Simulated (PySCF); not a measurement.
A side-by-side comparison of computed properties.

First species: Cu(hfac)(SMe2), C7H7CuF6O2S (singlet state).
SMILES: `C[S](C)->[Cu]1[O]C(=CC(=[O]->1)C(F)(F)F)C(F)(F)F`

Second species: C3H8SeSi.
SMILES: `C1C(C1)[Se][SiH3]`

Levels: CAM-B3LYP/def2-SVPD for HOMO energy, LUMO energy, HOMO–LUMO gap and static isotropic polarisability; TDDFT CAM-B3LYP/def2-SVPD for lowest singlet excitation; TDA CAM-B3LYP/def2-SVPD for lowest triplet excitation (Tamm–Dancoff). Geometries: PBE0-D3(BJ)/def2-SVP. Each species is one conformer at its optimised geometry, gas phase, non-relativistic unless stated; the electronic structure was computed with PySCF and density fitting.

Dipoles, sizes and rotational constants follow the conformer. The torsions of the flexible species, by atom-mapped SMILES:
- `[SiH3:1][Se:2][CH:3]1[CH2:4][CH2:5]1`: Si1–Se2–C3–C4 -140°

(1) Which has the higher HOMO–LUMO gap?

(2) Which of the two has the higher HOMO energy, and by how much?

(3) Which has the higher S1 energy?

(4) Which has the higher T1 energy?

(5) Which has the higher LUMO energy?

(6) Which has the higher static isotropic polarisability?

Results:

(1) The second: 8.57 eV against 6.92 eV, a difference of 1.65 eV.

(2) The second: -7.86 eV against -7.98 eV, a difference of 0.12 eV.

(3) The second: 5.00 eV against 3.35 eV, a difference of 1.65 eV.

(4) The second: 4.59 eV against 2.80 eV, a difference of 1.79 eV.

(5) The second: 0.71 eV against -1.06 eV, a difference of 1.77 eV.

(6) The first: 138.3 au against 90.8 au, a difference of 47.5 au.

On the first: S1 lies 3.57 eV below the HOMO–LUMO gap; its leading configuration is HOMO→LUMO, weight 0.90. The polarisability is 20.49 Å³ as a volume (1 au = 0.148185 Å³), or 0.84 au for each of the 164 electrons.

On the second: In wavenumbers S1 is 40400 cm⁻¹ (1 eV = 8065.54 cm⁻¹). The vertical singlet–triplet gap S1 − T1 is 0.41 eV (TDDFT singlet less Tamm–Dancoff triplet; S1: HOMO→LUMO, weight 0.78; T1: HOMO→LUMO, weight 0.68). The calculation is non-relativistic and has no spin–orbit coupling, an omission that weighs most on selenium.

Run times: of two timed runs behind this (TDDFT CAM-B3LYP/def2-SVPD; inputs of 13 to 24 atoms), the shorter took 2 min of wall time and the longer 5.3 min, on 1 to 2 threads of Arm Neoverse N1 or Intel Xeon 6975P-C. The hosts were shared with other jobs.
